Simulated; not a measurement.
The gradient vanishes at this geometry of MoH6 (point group D2d).

```xyz
7

Mo     0.0000     0.0000     0.0000
H      1.0506     0.0000     1.2928
H      1.0506     0.0000    -1.2928
H      1.7350     0.0000     0.0000
H     -1.0506     1.2928     0.0000
H     -1.7350     0.0000     0.0000
H     -1.0506    -1.2928     0.0000
```
Charge 0, spin multiplicity 1.

Problem. A frequency calculation with MP2/def2-TZVP with def2 ECPs, restricted, no frozen orbitals as run follows. What does it show?

Solution. Saddle of order 2, 465i, 465i cm⁻¹. Harmonic wavenumbers (cm⁻¹): 465i, 465i, 597, 597, 654, 715 (the lowest ones). The lowest imaginary mode moves mainly H6, H2, H3, H5, H7. Stepping along the imaginary modes and relaxing lowers the energy by 11.5 kcal/mol: the bonds are kept, in a shape that is six-coordinate with largest angles of 157° and 142° (that point against this one: sorted bond angles differing by up to 45°), and the point group is then C2 (first-order saddle, 408i cm⁻¹). Further pushes lead 27.5 kcal/mol lower still, to a minimum (same bonds, six-coordinate with largest angles of 118° and 118°; C3v).
